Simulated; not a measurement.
Co₃C₁₀BrO₉⁺, that is Co3(CO)9(mu3-CBr) with one electron fewer, relaxed as a doublet with UKS PBE-D4/def2-SVP, starting from the PBE-D4/def2-SVP geometry of the neutral singlet. Force threshold 0.03 eV/Å.

The relaxation made no stability test and no search for a lower SCF solution. No other spin state of charge 1 was run.

Start:

```csv
atom,x (Å),y (Å),z (Å)
C1,-0.4074,-1.0327,0.6234
Br2,-1.0101,-2.5583,1.5450
Co3,-0.1728,0.7599,1.1901
C4,-0.0362,2.4478,0.5390
O5,0.0266,3.5206,0.1134
C6,1.2544,0.6660,2.2141
O7,2.1507,0.6510,2.9487
C8,-1.4290,0.8118,2.4546
O9,-2.1950,0.8348,3.3196
Co10,-1.0820,-0.1501,-0.9114
C11,-2.5334,0.6384,-0.3062
O12,-3.5320,1.1259,0.0229
C13,-1.8339,-1.5488,-1.7225
O14,-2.3804,-2.4354,-2.2232
C15,-0.5775,0.9911,-2.2286
O16,-0.2370,1.7006,-3.0751
Co17,1.2345,-0.6635,-0.2466
C18,1.1426,-1.6522,-1.6986
O19,1.1631,-2.3316,-2.6374
C20,2.3034,-1.6981,0.7366
O21,2.9923,-2.4153,1.3252
C22,2.2545,0.7226,-0.8212
O23,2.9046,1.6155,-1.1619
```

```
         step   energy (eV)  largest force component (eV/Å)  SCF passes
            1  -211618.8407                           1.395         106
            2  -211619.0794                           0.706          45
            3  -211619.1510                           0.416          43
            4  -211619.1672                           0.171          33
            5  -211619.1780                           0.092          38
            6  -211619.1815                           0.083          33
            7  -211619.1843                           0.088          32
            8  -211619.1858                           0.054          33
            9  -211619.1874                           0.056          37
           10  -211619.1899                           0.208          42
           11  -211619.1944                           0.504          41
           12  -211619.2025                           0.876          46
           13  -211619.2167                           0.927          42
           14  -211619.2372                           1.285          49
           15  -211619.2792                           1.050          42
           16  -211619.3478                           0.893          47
           17  -211619.3699                           1.525          46
           18  -211619.3996                           0.630          47
19 (rejected)  -211619.3625                           0.749          45
           20  -211619.4419                           0.263          41
21 (rejected)  -211619.4416                           0.287          42
           22  -211619.4498                           0.121          41
           23  -211619.4510                           0.147          39
           24  -211619.4520                           0.022          36
```

Force components are those of the run's own axes.

End:

```
atom   x (Å)   y (Å)   z (Å)
  C1  -0.549  -1.026   0.637
 Br2  -1.014  -2.552   1.554
 Co3  -0.558   0.795   1.038
  C4  -0.400   2.619   0.860
  O5  -0.320   3.758   0.755
  C6   1.287   0.745   1.699
  O7   1.969   1.163   2.542
  C8  -1.497   0.709   2.566
  O9  -2.087   0.637   3.548
Co10  -0.777  -0.429  -1.113
 C11  -2.038   0.823  -0.257
 O12  -3.087   1.298  -0.425
 C13  -1.922  -1.700  -1.654
 O14  -2.645  -2.527  -1.987
 C15  -0.769   0.647  -2.605
 O16  -0.791   1.314  -3.537
Co17   1.323  -0.422   0.107
 C18   0.946  -1.160  -1.686
 O19   1.458  -1.712  -2.572
 C20   2.241  -1.819   0.798
 O21   2.817  -2.709   1.237
 C22   2.748   0.494  -0.550
 O23   3.663   1.054  -0.955
```

Bonds formed: Co3–C11, C6–Co17, Co10–C18 (atoms count from 1).

No frequencies were taken in this run, so the end may be a saddle point.

Run time 2.8 min (2 threads of AMD EPYC 7R13 on a shared host and a share (18 GiB) of an NVIDIA H100 80GB HBM3).
